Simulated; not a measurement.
Reaction (substitution at a C–N bond): `NC1=C[SiH2]1` + HBr → `BrC1=C[SiH2]1` + NH₃

Gas-phase electronic energies from the program, PBE0-D4/def2-TZVP geometries. CCSD(T)/CBS adds triple-zeta CCSD(T) − MP2 to the extrapolated MP2 energy (def2 sets, frozen cores). This one scheme is used for every species. DFT in def2-TZVPP. For Br outer-core shells are correlated without core-valence functions, which leaves a few kJ/mol of doubt a bond. Scalar relativity is left out up to krypton. Each species was taken in one conformer, which may not be the lowest.

```tsv
level	ΔE (kJ/mol)	difference from CCSD(T)/CBS
revPBE-D4	19.4	8.3
PBE0-D4	24.5	13.4
CAM-B3LYP-D4	26.4	15.3
B2PLYP	16.0	4.9
BLYP	17.0	5.9
r2SCAN	21.8	10.7
PBE0	25.3	14.2
HF/def2-SVP	45.2	34.1
MP2/def2-TZVPP	7.5	-3.6
SCS-MP2/def2-QZVPP	7.5	-3.6
CCSD(T)/CBS	11.1	0
```

Largest T1 diagnostic among the species: 0.013.

In def2-TZVPP, CCSD(T) changes the Hartree–Fock value by −13.0 kJ/mol (the triples alone add −2.6 kJ/mol) and MP2 changes it by −17.0 kJ/mol. At CCSD(T), def2-SVP lies +26.5 kJ/mol from the extrapolated value and def2-TZVPP +0.4 kJ/mol. From PBE to PBE0 (25 % exact exchange), in def2-TZVPP and without D4, ΔE moves by +3.3 kJ/mol.

CCSD(T)/CBS has its own doubt, a few kJ/mol and more with outer-core shells, so smaller differences from it don't rank the levels.

Wall times of runs on species here (2 to 9 atoms): revPBE-D4/def2-TZVPP single point (4 runs), 0.56 to 2.2 s each; PBE-D4/def2-TZVPP single point (4 runs), 0.55 to 2.8 s each; PBE0-D4/def2-TZVP relaxation (4 runs), 2.4 to 32 s each; PBE0-D4/def2-TZVP vibrational analysis (4 runs), 3.5 s to 2 min each. They ran on 2 threads of various AMD EPYC and Arm Neoverse processors. The hosts were shared with other jobs. The program was a development build.
